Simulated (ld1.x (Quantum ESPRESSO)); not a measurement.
# PBE ultrasoft dataset for O (Z = 8), non-relativistic all-electron reference.

The input file (ld1.x (Quantum ESPRESSO) 7.5):

```
&input
   title='O', zed=8., rel=0, dft='PBE', iswitch=3,
   config='[He] 2s2 2p4 3d-2',
   nld=3, rlderiv=2.60, eminld=-4.0, emaxld=5.0, deld=0.02
 /
 &inputp
   pseudotype=3, tm=.true., lloc=-1, rcloc=1.25,
   nlcc=.true., new_core_ps=.true.,
   file_pseudopw='O.UPF', file_wfcaegen='ae.wfc', file_wfcncgen='nc.wfc', file_beta='beta', file_chi='chi', file_wfcusgen='us.wfc'
 /
6
2S  1  0   2.00   0.00  0.60  0.85  0.0
2S  1  0   0.00  -1.35  0.60  0.85  0.0
2P  2  1   4.00   0.00  1.75  2.15  0.0
2P  2  1   0.00  -0.30  1.75  2.15  0.0
3D  3  2  -2.00   0.20  2.30  2.40  0.0
3D  3  2  -2.00   2.30  2.30  2.40  0.0
 &test
   configts(1)='2s2 2p4'
 /
```

Command:

```bash
ld1.x < O.in > O.out
```

Resulting log (shortened: banner, matrices, multipoles, cross overlaps and the repeated all-electron block are left out):

```
Program LD1 v.7.5
     --------------------------- All-electron run ----------------------------

     O

     atomic number is  8.00
     dft =PBE   lsd =0 sic =0 latt =0  beta=0.20 tr2=1.0E-14
     Exchange-correlation= PBE
                           (   1   4   3   4   0   0   0)
     mesh =1095 r(mesh) =  99.04343 a.u. xmin = -7.00 dx = 0.01250
     1 Ry =  13.60569312 eV

     n l     nl                  e(Ry)          e(Ha)          e(eV)
     1 0     1S 1( 2.00)       -37.7973       -18.8987      -514.2589
     2 0     2S 1( 2.00)        -1.7577        -0.8788       -23.9147
     2 1     2P 1( 4.00)        -0.6643        -0.3321        -9.0378

     final scf error:  2.6E-15 reached in  35 iterations

     Etot =    -149.891029 Ry,     -74.945514 Ha,   -2039.371339 eV

     Ekin =     149.468684 Ry,      74.734342 Ha,    2033.625046 eV
     Encl =    -355.645076 Ry,    -177.822538 Ha,   -4838.797771 eV
     Eh   =      72.821016 Ry,      36.410508 Ha,     990.780400 eV
     Exc  =     -16.535652 Ry,      -8.267826 Ha,    -224.979012 eV

     normalization and overlap integrals

     s(1S/1S) =  1.000000  <r> =   0.1997  <r2> =    0.0539  r(max) =   0.1298
     s(2S/2S) =  1.000000  <r> =   1.1407  <r2> =    1.5839  r(max) =   0.8677
     s(2P/2P) =  1.000000  <r> =   1.2656  <r2> =    2.1371  r(max) =   0.8151

     ------------------------ End of All-electron run ------------------------

     --------------------- Generating US pseudopotential ---------------------

      Generating local potential from pseudized AE potential:
      Matching radius rcloc =   1.2500

      Local pseudo, rcloc= 1.247 Estimated cut-off energy=    15.85 Ry

      Computing core charge for nlcc:

       r > 0.34 : true rho core
      Core charge pseudized with two Bessel functions
      Integrated core pseudo-charge :   1.36

      Wfc   2S  rcut= 0.604  Using Troullier-Martins method
      Wfc-us  2S rcutus= 0.857  Estimated cut-off energy=    60.25 Ry

      Wfc   2S  rcut= 0.604  Using Troullier-Martins method
      Wfc-us  2S rcutus= 0.857  Estimated cut-off energy=    60.93 Ry

      Wfc   2P  rcut= 1.769  Using Troullier-Martins method
      Wfc-us  2P rcutus= 2.161  Estimated cut-off energy=    17.40 Ry

      Wfc   2P  rcut= 1.769  Using Troullier-Martins method
      Wfc-us  2P rcutus= 2.161  Estimated cut-off energy=    24.67 Ry

      Wfc   3D  rcut= 2.272  Using Troullier-Martins method
      Wfc-us  3D rcutus= 2.388  Estimated cut-off energy=    17.83 Ry

      Wfc   3D  rcut= 2.272  Using Troullier-Martins method
      Wfc-us  3D rcutus= 2.388  Estimated cut-off energy=    20.95 Ry

     ------------------- End of pseudopotential generation -------------------

     Computing logarithmic derivative in   2.59044
     Computing logarithmic derivative in   2.59044
     Computing the partial wave expansion
     R is outside the sphere for l=    0 j= 0.00
     R is outside the sphere for l=    0 j= 0.00
     R is outside the sphere for l=    1 j= 0.00
     R is outside the sphere for l=    1 j= 0.00
     R is outside the sphere for l=    2 j= 0.00
     R is outside the sphere for l=    2 j= 0.00

     ---------------------- Testing the pseudopotential ----------------------

     O

     atomic number is  8.00   valence charge is  6.00
     dft =PBE   lsd =0 sic =0 latt =0  beta=0.20 tr2=1.0E-14
     mesh =1095 r(mesh) =  99.04343 xmin = -7.00 dx = 0.01250

     n l     nl             e AE (Ry)        e PS (Ry)    De AE-PS (Ry)
     1 0     2S   1( 2.00)       -1.75770       -1.75770        0.00000
     2 1     2P   1( 4.00)       -0.66426       -0.66426        0.00000

     eps = 8.3E-16  iter =  1

     Etot =    -149.891029 Ry,     -74.945514 Ha,   -2039.371339 eV
     Etotps =   -35.709920 Ry,     -17.854960 Ha,    -485.858215 eV

     Ekin =       8.005321 Ry,       4.002660 Ha,     108.917941 eV
     Encl =     -67.144754 Ry,     -33.572377 Ha,    -913.550920 eV
     Ehrt =      26.789942 Ry,      13.394971 Ha,     364.495723 eV
     Ecxc =     -11.222137 Ry,      -5.611068 Ha,    -152.684951 eV
     (Ecc =      -4.545280 Ry,      -2.272640 Ha,     -61.841683 eV)
     Epseu=       7.861708 Ry,       3.930854 Ha,     106.963992 eV

     ---------------------- End of pseudopotential test ----------------------
```

The ghost test of this file was not conclusive. Its overlap operator is not positive definite in a basis up to 400 Ry (lowest eigenvalue s -0.76), so the file is unfit for use: the generalised eigenproblem breaks down once the basis is large enough, and its test numbers describe a broken file.

Generation and configuration tests took about 0.79 s on one core of a shared server CPU.
